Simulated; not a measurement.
Two isomers of CH7AlFNSi: A = `N[SiH](F)[CH2][AlH2]`, B = `[CH3][Al]([F])[NH][SiH3]`.

Gas-phase electronic energies from the program, PBE0-D4/def2-TZVP geometries. CBS: MP2 limit from def2 TZ/QZ plus the TZ coupled-cluster correction, frozen cores. DFT in def2-TZVPP. B3LYP here is the variant with VWN-RPA as its local correlation; programs differ in this. One conformer a species, not always the lowest. Close contacts that the SMILES don't draw, and that count in the energies: Al···F 2.03 Å in `N[SiH](F)[CH2][AlH2]`.

Problem. Which is lower in electronic energy at CCSD(T)/CBS, and by how much? (Estimate.)

Solution. Computed: B, by 25.0 kcal/mol.

Problem. Give E(B) − E(A) in kcal/mol with HF/def2-TZVPP, CCSD/def2-TZVPP, B3LYP-D4, r2SCAN-D4, B2PLYP, ωB97M-V, CCSD(T)/def2-TZVPP. (Best estimate.)

Solution. The program gave: HF/def2-TZVPP -27.8, CCSD/def2-TZVPP -26.1, B3LYP-D4 -26.0, r2SCAN-D4 -23.8, B2PLYP -26.7, ωB97M-V -22.6, CCSD(T)/def2-TZVPP -25.6. None reverses the order clearly.

Largest T1 diagnostic: 0.011.

In def2-TZVPP, CCSD(T) changes the Hartree–Fock value by +2.3 kcal/mol (the triples alone add +0.5 kcal/mol) and MP2 changes it by +1.8 kcal/mol. The D4 term adds +1.0 kcal/mol with B3LYP and +0.5 kcal/mol with PBE0; it sums over pairs of atoms, weighted by their polarisabilities, and B3LYP, whose exchange is more repulsive, gets the larger term.

Wall-clock times of runs on species here (12 atoms): PBE0-D4/def2-TZVPP single point (2 runs), 1.3 to 2.6 s each; B3LYP-D4/def2-TZVPP single point (2 runs), 2 to 4.3 s each; wB97M-V/def2-TZVPP single point (2 runs), 4.3 to 11 s each; CCSD(T)/def2-TZVPP single point (2 runs), 51 s to 2.4 min each. They ran on 4 threads of AMD EPYC 9R45 or Arm Neoverse V2. The hosts were shared, and the program was a development build.
